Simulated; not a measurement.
Reactions of C2H6BFO, SMILES `CBC(O)F`.

Gas-phase electronic energies from the program, PBE0-D4/def2-TZVP geometries. CBS: MP2 limit from def2 TZ/QZ plus the TZ coupled-cluster correction, frozen cores. This one scheme is used for every species. For Se outer-core shells are correlated without core-valence functions, which leaves a few kJ/mol of doubt a bond. Scalar relativity is left out up to krypton. Each species was taken in one conformer, which may not be the lowest.

```
                                                   reaction  HF/CBS(def2) (kJ/mol)
                          `CBC(O)F` + `BS` → `BSBC` + `OCF`                    -87
                `CBC(O)F` + `OC=[Se]` → `CBOC=[Se]` + `OCF`                   -148
                          `CBC(O)F` + BH₃ → `BC(F)BC` + H₂O                    -63
`CBC(O)F` + `CC[SiH2][SiH3]` → `CB[SiH2]CC` + `OC(F)[SiH3]`                     42
                        `CBC(O)F` + `C=N` → `C=NBC` + `OCF`                   -119
                          `CBC(O)F` + H–F → `OC(F)F` + `BC`                    -23
            `CBC(O)F` + `O[SiH2]F` → `OC(F)O[SiH2]F` + `BC`                     -2
                            `CBC(O)F` + H₂O → `CBO` + `OCF`                   -174
```

(1) Give the CCSD(T)/CBS values in the same order. (Best estimate.)

Largest T1 diagnostic: 0.017, for `CBOC=[Se]`.

## Answers

(1) The calculation gave: -85, -142, -89, 42, -124, 14, 19, -157 kJ/mol.

Wall times of runs on species here (2 to 16 atoms): PBE0-D4/def2-TZVP relaxation (20 runs), 0.76 to 47 s each; PBE0-D4/def2-TZVP vibrational analysis (15 runs), 0.8 s to 3.1 min each. They ran on 2 to 4 threads of various AMD EPYC, Arm Neoverse and Intel Xeon processors (where recorded). Some hosts were shared with other jobs. The program was a development build.
